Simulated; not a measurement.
Excited configurations of Bh7+: one electron is placed in a higher orbital outside [Rn] 5f13. The ground configuration is [Rn] 5f14. Calculated with a radial shooting solver on a logarithmic mesh with Libxc functionals: scalar-relativistic Kohn-Sham, LDA (Slater exchange, Perdew-Wang correlation), spin-unpolarised, spherical densities, finite nucleus; Fermi nuclear charge, rms radius 5.97 fm (estimated from 0.836 A^(1/3) + 0.57 fm). Excitation = E - E(ground); binding = E(ion) - E, where the ion is the core of charge +8; n* = 8/sqrt(2 binding) in atomic units. These energies are relativistic, and a one-electron ion of charge +8 with no core already has n* below n in this formula (scalar-relativistic equation, point nucleus: 6d 6.000, 6f 6.000, 7s 6.998, 7p 6.999, 7d 7.000, 7f 7.000).

| outer orbital | excitation (eV) | binding (eV) | n* | eigenvalue (eV) | <r> (bohr) |
|---|---|---|---|---|---|
| 6d | 44.360 | 90.181 | 3.107 | -83.274 | 1.608 |
| 6f | 81.123 | 53.418 | 4.037 | -48.957 | 2.360 |
| 7s | 52.163 | 82.379 | 3.251 | -77.279 | 2.074 |
| 7p | 69.273 | 65.268 | 3.653 | -61.237 | 2.480 |
| 7d | 85.692 | 48.850 | 4.222 | -45.779 | 3.089 |
| 7f | 100.44 | 34.097 | 5.053 | -31.847 | 4.142 |

The Delta-SCF ionisation energy is 134.54 eV (NIST Atomic Spectra Database: 134 eV, theoretical). Self-interaction in the functional shifts the binding energies and quantum defects, so they are the method's values and not measured ones. Spin polarisation and multiplet splitting are left out, so open shells lie too high by an amount that depends on their filling. Spin-orbit splitting is averaged out at the scalar-relativistic level.

Beside tabulated values, note that spin-unpolarised runs miss the spin-polarisation part of the exchange energy of open shells, and scalar-relativistic runs lack spin-orbit coupling.

Cost: 8 timed runs behind this needed 0.25 to 0.3 s of wall time each (median 0.27 s), on one thread (processor not recorded).
